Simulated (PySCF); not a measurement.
An unknown gives this computed stick spectrum. Computed, not measured: TDDFT wB97X-D/def2-SVPD, vertical, gas phase, core orbitals frozen in the response (PySCF 2.14.0, density-fitted response routines). Geometries: PBE0-D3(BJ)/def2-SVP, one conformer each. Relativistic effects are left out although some hold elements past zinc.

| state | λ (nm) | f |
| --- | --- | --- |
| S1 | 205.4 | 0.0086 |
| S2 | 179.9 | 0.050 |
| S3 | 174.9 | 0.022 |
| S4 | 170.7 | 0.0097 |
| S5 | 167.9 | 0.047 |
| S6 | 164.1 | 0.0051 |
| S7 | 159.1 | 0.0029 |
| S8 | 158.5 | 0.031 |
| S9 | 156.3 | 0.0058 |
| S10 | 155.0 | 0.0076 |

Triplets computed (Tamm–Dancoff): 5.68, 6.19, 6.68, 6.73 eV.

Problem. Which candidate is it?
A. `N#C[CH2][GeH2][NH][GeH3]`
B. `C=CC(=C)[O][GeH3]`
C. `C=C=C=CC#N`

Solution. A. Its S1, at 6.04 eV, is the highest among the candidates; the nearest of the others has S1 at 5.60 eV. S1 is HOMO→LUMO (80%), HOMO→LUMO+1 (15%). Löwdin shares by element: HOMO nitrogen 52% or more, germanium 18%, carbon 8% or more (atoms not listed hold the other 22%); LUMO germanium 46%, hydrogen 17% or more (atoms not listed hold the other 37%). At the same level the other candidates give, for their lowest levels:
- `C=CC(=C)[O][GeH3]`: 222 nm (f 0.428); 210 nm (f 0.001); 192 nm (f 0.014); 181 nm (f 0.187); 177 nm (f 0.001); T1 3.31 eV; HOMO -8.20, LUMO 1.07 eV
- `C=C=C=CC#N`: 323 nm (f 0.000); 252 nm (f 0.641); 216 nm (f 0.000); 208 nm (f 0.000); 182 nm (f 0.015); T1 2.46 eV; HOMO -9.41, LUMO -1.24 eV

Conformer computed: `[N:1]#[C:2][CH2:3][GeH2:4][NH:5][GeH3:6]`: C2–C3–Ge4–N5 50°, C3–Ge4–N5–Ge6 -79°.

Cost: 3 timed runs behind this (TDDFT wB97X-D/def2-SVPD; inputs of 9 to 14 atoms) took 48 to 97 s of wall time each, on one thread (processor not recorded).
